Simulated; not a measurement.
Es4+, 95 electrons, occupied as [Rn] 5f9 (the NIST ground configuration). All-electron calculation, non-relativistic Kohn-Sham, PBE, spin-polarised, spherical densities, point nucleus; open shells are filled with parallel spins first (spin-orbit coupling, left out, can overturn this in heavy ions); relativity is left out, which matters for an element this heavy. Program: a radial shooting solver on a logarithmic mesh with Libxc functionals.

Unscreened Slater integrals over Kohn-Sham orbitals (cm^-1). They are taken over the spin-up orbitals.

F0(5f,5f): 202740
F2(5f,5f): 102640
F4(5f,5f): 67760
F6(5f,5f): 50041
F0(5f,6p): 143930
F2(5f,6p): 57729
G2(5f,6p): 29102
G4(5f,6p): 22909
F0(5f,6s): 154590
G3(5f,6s): 32224
F0(6p,6p): 122950
F2(6p,6p): 67901
F0(6p,6s): 128450
G1(6p,6s): 89171
F0(6s,6s): 135020

Derived for the open shells (J is the average intra-shell exchange parameter used in DFT+U). 5f: F4/F2 = 0.660, F6/F2 = 0.488, J = (286 F2 + 195 F4 + 250 F6)/6435 = 8559 cm^-1.

Timing: the calculation behind this took 0.36 s on one thread (processor not recorded).
